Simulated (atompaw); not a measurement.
**lawrencium: PAW (atompaw) pseudisation with PBE, scalar-relativistic reference atom.**

atompaw 4.2.0.5 was run on this input:

```
Lr 103
GGA-PBE scalarrelativistic loggrid 2001 logderivrange -8 5 326
7 7 6 5 0 0
7 1 1
6 2 1
5 3 13
0 0 0
c
c
c
c
c
v
v
c
c
c
c
v
v
c
c
c
v
c
v
3
3.00 2.65 2.15 1.85
n
n
y
1.1
n
y
-0.5
n
custom rrkj gramschmidtortho gaussian
bessel
1.60
3.00
2.70
3.00
3.00
3.00
1.10
1.10
PWSCFOUT
UPFDX 0.0125d0 UPFXMIN -7.d0 UPFZMESH 103.d0
END
```

Command:

```bash
atompaw < Lr.input > Lr.log
```

The program printed (summary file):

```
Completed calculations for Lr (AE)

 Exchange-correlation type: GGA, Perdew-Burke-Ernzerhof

 Radial integration grid is logarithmic
 r0 =   6.7864219E-05 h =   6.9900146E-03   n =      2001 rmax =   8.0000000E+01

 Scalar relativistic calculation

 AEatom converged in  32 iterations
   nz     = 103.00
   delta  =       4.156981184150E-15

 All Electron Orbital energies:
  n  l      occupancy      energy
  1  0      2.0000000E+00 -1.1345238E+04
  2  0      2.0000000E+00 -2.2203280E+03
  3  0      2.0000000E+00 -5.8040319E+02
  4  0      2.0000000E+00 -1.5768451E+02
  5  0      2.0000000E+00 -3.7411280E+01
  6  0      2.0000000E+00 -5.7397691E+00
  7  0      2.0000000E+00 -5.3183930E-01
  2  1      6.0000000E+00 -1.7519007E+03
  3  1      6.0000000E+00 -4.5380396E+02
  4  1      6.0000000E+00 -1.1662574E+02
  5  1      6.0000000E+00 -2.4140954E+01
  6  1      6.0000000E+00 -2.6146309E+00
  7  1      1.0000000E+00 -1.4947015E-01
  3  2      1.0000000E+01 -3.6427030E+02
  4  2      1.0000000E+01 -8.2497179E+01
  5  2      1.0000000E+01 -1.2266271E+01
  6  2      1.0000000E+00 -3.0561405E-01
  4  3      1.4000000E+01 -4.8661550E+01
  5  3      1.3000000E+01 -1.4388074E+00

 Total energy
   Total                    :   -75097.44153277635633

 ---
 Completed calculations for Lr (SC)

 Exchange-correlation type: GGA, Perdew-Burke-Ernzerhof

 Radial integration grid is logarithmic
 r0 =   6.7864219E-05 h =   6.9900146E-03   n =      2001 rmax =   8.0000000E+01

 Scalar relativistic calculation

 SCatom converged in   4 iterations
   nz     = 103.00
   delta  =       1.344528710072E-15

 Valence Electron Orbital energies:
  n  l      occupancy      energy
   6  0      2.0000000E+00 -5.7397691E+00
   7  0      2.0000000E+00 -5.3183930E-01
   6  1      6.0000000E+00 -2.6146309E+00
   7  1      1.0000000E+00 -1.4947015E-01
   6  2      1.0000000E+00 -3.0561405E-01
   5  3      1.3000000E+01 -1.4388074E+00

 Total energy
   Total                    :   -75097.44153277958685
   Valence                  :    -1560.95985095473384

 PAW parameters:
       lmax =            3
         rc =    3.0152662950901190
        irc =         1532
   rc_shape =    2.6587733504869844
    rc_vloc =    2.1557926569850996
    rc_core =    1.8614638516047259
   Vloc: truncated form - Vps(r)=A.sin(qr)/r for r<rc
   Projector type: RRKJ pseudization + Gram-Schmidt ortho.
   Gaussian compensation charge shape with gausstol =   1.0000E-04

 Number of basis functions     8
 No.   n  nodes  l      Energy         Cp coeff         Occ
  1    6    5    0   -0.5739769E+01  0.1000000E+01  0.2000000E+01
  2    7    6    0   -0.5318393E+00  0.5679027E+00  0.2000000E+01
  3    6    4    1   -0.2614631E+01  0.1000000E+01  0.6000000E+01
  4    7    5    1   -0.1494702E+00  0.4851162E+00  0.1000000E+01
  5    6    3    2   -0.3056141E+00  0.1000000E+01  0.1000000E+01
  6  999    4    2    0.1100000E+01  0.9549221E+00  0.0000000E+00
  7    5    1    3   -0.1438807E+01  0.1000000E+01  0.1300000E+02
  8  999    2    3   -0.5000000E+00  0.1597161E-01  0.0000000E+00

 Eigenvalues of overlap operator (in the basis of projectors):
    1        1.47472184E-01
    2        1.51394695E-01
    3        1.07055189E+00
    4        1.36513751E+00
    5        3.95936196E+00
    6        4.92027734E+00
    7        6.77540513E+00
    8        4.64107200E+01

 Orbital leakage outside PAW augmentation regions
   orb  is_core?  %out_of_sphere
   1 0    T           0.00
   2 0    T           0.00
   3 0    T          -0.00
   4 0    T           0.00
   5 0    T           0.00
   6 0    F           0.03
   7 0    F          51.40
   2 1    T           0.00
   3 1    T           0.00
   4 1    T           0.00
   5 1    T           0.00
   6 1    F           0.85
   7 1    F          88.30
   3 2    T           0.00
   4 2    T           0.00
   5 2    T           0.00
   6 2    F          28.47
   4 3    T           0.00
   5 3    F           0.17

 Summary of PAW energies
   Total valence energy     :  -1560.96336310999322
   Smooth energy            :    292.42163369218940
   One center               :  -1853.38499680218251
   Smooth kinetic           :    232.62118553118788
   Vloc energy              :     73.04210664153183
   Smooth exch-corr         :    -34.03566000232680
   One-center xc            :  -1130.48797914259217
```

The run took about 8.3 s on one core of a shared server CPU.
